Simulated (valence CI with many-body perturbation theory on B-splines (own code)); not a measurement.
The numbers below are computed, except where a source is named.
**Fm61+: magnetic and hyperfine properties of the levels**

Level of theory: configuration interaction combined with many-body perturbation theory (CI+MBPT): three valence electrons over a frozen Dirac-Fock core [Kr], a basis of 9 s, 9 p, 10 d, 8 f, 5 g, 3 h, 1 i functions for each j, with the one-electron correlation potential Σ1 (screened to all orders), the two-electron term Σ2, the three-electron term Σ3, Breit, model QED; selected single and double excitations, second order for the rest (own B-spline code, finite nucleus).

The last digits are not significant, and no measured levels were compared; by estimate large intervals hold to a few tenths of a per cent, small ones and those within an open d or f shell to about a per cent. The list stops below the first excitations out of the core. Only levels of the ground parity were solved; by the run's estimate the other parity begins above the list, which can be wrong where configurations are misplaced.

A/g_I is the dipole constant over the nuclear g factor μ/I (μ in nuclear magnetons, uniformly magnetised nucleus), B/Q the quadrupole constant per barn. Both hold the static response of the core; the bare values leave it out. Large factors of s and p1/2 electrons are usually good to 5 to 10 %; those of open d and f shells near neutrality can be off by tens of per cent, and small factors of p3/2, d and f electrons come from cancelling terms and can be off by a factor of two or in sign, in half-filled shells by more. B is blank for J = 1/2, where it vanishes, and for nearly pure S terms. Energies count from the lowest level.

Levels are named by their leading jj configuration (3d3/2^4 stands for four electrons in 3d with j = 3/2), which in mixed levels can hold well under half, so a name can repeat and another be missing. Letters in brackets count levels of one name in rising energy.

```tsv
Level	E (eV)	g	A/g_I (MHz)	A/g_I bare	B/Q (MHz/b)	B/Q bare
(4d3/2^3) J=3/2	0.00	0.758	98000	96000	-73600	-71500
(4d3/2^2 4d5/2) J=5/2 [a]	85.18	1.060	53700	53900	-40300	-39300
(4d3/2^2 4d5/2) J=3/2	88.38	1.150	42200	43200	-8790	-8470
(4d3/2^2 4d5/2) J=9/2	91.37	1.021	61900	61900	75700	72800
(4d3/2^2 4d5/2) J=7/2	91.71	1.028	60000	60000	32000	30700
(4d3/2^2 4d5/2) J=1/2	91.78	1.769	-51300	-45900		
(4d3/2^2 4d5/2) J=5/2 [b]	106.26	1.198	35600	36900	122000	118000
(4d3/2 4d5/2^2) J=7/2 [a]	175.51	1.140	40800	41500	-16200	-15900
(4d3/2 4d5/2^2) J=9/2	178.82	1.127	44800	45600	15000	14100
(4d3/2 4d5/2^2) J=3/2 [a]	181.29	1.091	52000	52500	-65400	-63200
(4d3/2 4d5/2^2) J=1/2	183.17	1.550	-27300	-23700		
(4d3/2 4d5/2^2) J=5/2 [a]	183.23	1.336	8870	11000	71100	68600
(4d3/2 4d5/2^2) J=11/2	184.41	1.081	51400	51800	139000	135000
(4d3/2 4d5/2^2) J=7/2 [b]	189.34	1.073	53900	54200	29300	28700
(4d3/2 4d5/2^2) J=5/2 [b]	189.64	1.068	56000	56400	-25200	-24300
(4d3/2 4d5/2^2) J=3/2 [b]	201.77	0.845	90600	89300	94600	91600
```

The run behind this took 99 s of wall time on one thread of Arm Neoverse N1. The host was shared with other jobs.
